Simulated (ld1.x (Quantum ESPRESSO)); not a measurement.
Building the ultrasoft potential for La (BLYP, scalar-relativistic).

```
Element                 : La (Z = 57)
Generator               : ld1.x (Quantum ESPRESSO) 7.5
Type                    : ultrasoft
Functional              : BLYP
Relativity              : scalar-relativistic
Frozen core             : [Kr] 4d10
Valence charge          : 11
Reference configuration : 4f0 5s2 5p6 5d1 6s2 6p0
Partial waves           : 5s (bound): rcut 2.50, rcutus 2.70 bohr; 6s (bound): rcut 2.50, rcutus 2.70 bohr; 5p (bound): rcut 2.45, rcutus 2.80 bohr; 6p (bound, empty): rcut 2.45, rcutus 2.80 bohr; 5d (bound): rcut 1.75, rcutus 2.25 bohr; 5d channel at 0.85 Ry: rcut 1.75, rcutus 2.25 bohr; 4f (bound, empty): rcut 1.80, rcutus 2.05 bohr; 4f channel at 1.35 Ry: rcut 1.80, rcutus 2.05 bohr
Local potential         : all-electron potential smoothed inside 2.05 bohr (lloc = -1)
Core correction         : a·sin(br)/r model core inside 1.55 bohr
Augmentation charge     : PSQ, inside the norm-conserving radii
```

All-electron outer shells of the reference configuration (BLYP, scalar-relativistic, ld1.x):

```csv
shell,level (eV),outermost node (bohr),outermost maximum (bohr)
4p,-199.61,0.34,0.63
4d,-103.54,0.32,0.68
5s,-38.70,0.77,1.41
5p,-22.14,0.83,1.58
4f,-4.12,–,0.75
6s,-3.52,1.86,3.79
5d,-2.90,0.95,2.24
6p,-1.20,2.21,5.05
```

Calculated quality:

| Item | Value |
| --- | --- |
| Largest excitation error | +529 meV (all-electron minus pseudo) for 4f1 5s2 5p6 5d1 6s0 6p0, out of 7 test configurations |
| Lowest eigenvalue of the overlap operator | -0.06 (p channel); it is negative, so in a basis up to 400 Ry S is not positive definite and the file is unfit for use |
| Density cutoff estimated by the generator | 184 Ry |

The ghost test of this file was not conclusive. Its overlap operator is not positive definite in a basis up to 400 Ry (lowest eigenvalue p -0.06), so the file is unfit for use: the generalised eigenproblem breaks down once the basis is large enough, and its test numbers describe a broken file.

Generation and tests took about 4.4 s on one core of a shared server CPU.
